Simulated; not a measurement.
Reaction: SiH2Cl2 (SMILES Cl[SiH2]Cl) → SiH2Cl2 (parent SMILES Cl[SiH2]Cl, triplet)
Each species at its own B3LYP-D3(BJ)/def2-TZVP minimum.

Total energies in hartree. Radicals and triplets start from unrestricted determinants; spin-orbit coupling is neglected. Cores are frozen in correlated methods. No relativity. The spin of H2Cl2Si (parent SMILES Cl[SiH2]Cl, triplet) was assumed, and the state is the lowest solution found for it.

```csv
species,HF/cc-pV(T+d)Z,CCSD(T)/cc-pV(T+d)Z,HF/cc-pV(Q+d)Z,CCSD(T)/cc-pV(Q+d)Z,CCSD(T)/cc-pV(D+d)Z,CCSDT(Q)/cc-pV(D+d)Z
1: SiH2Cl2 (SMILES Cl[SiH2]Cl),-1209.26106,-1209.82762,-1209.27209,-1209.88843,-1209.63540,-1209.63708
"2: SiH2Cl2 (parent SMILES [SiH2](Cl)Cl, triplet)",-1209.10024,-1209.65746,-1209.11096,-1209.71592,-1209.46936,-1209.47185
```

Work out the adiabatic triplet-singlet gap (electronic) in kcal/mol: take Hartree-Fock from cc-pV(Q+d)Z, extrapolate the CCSD(T) correlation energy as X^-3 (X = 3, 4), and add CCSDT(Q) - CCSD(T) in cc-pV(D+d)Z. 1 hartree = 627.51 kcal/mol.


Species 1: correlation (64·(-0.61634) - 27·(-0.56656))/37 = -0.65267; step -0.00168; E1 = -1209.27209 + (-0.65267) + (-0.00168) = -1209.92644
Species 2: correlation (64·(-0.60496) - 27·(-0.55722))/37 = -0.63980; step -0.00249; E2 = -1209.11096 + (-0.63980) + (-0.00249) = -1209.75325
-1·E1 +1·E2 = 0.17319 hartree = 108.7 kcal/mol.
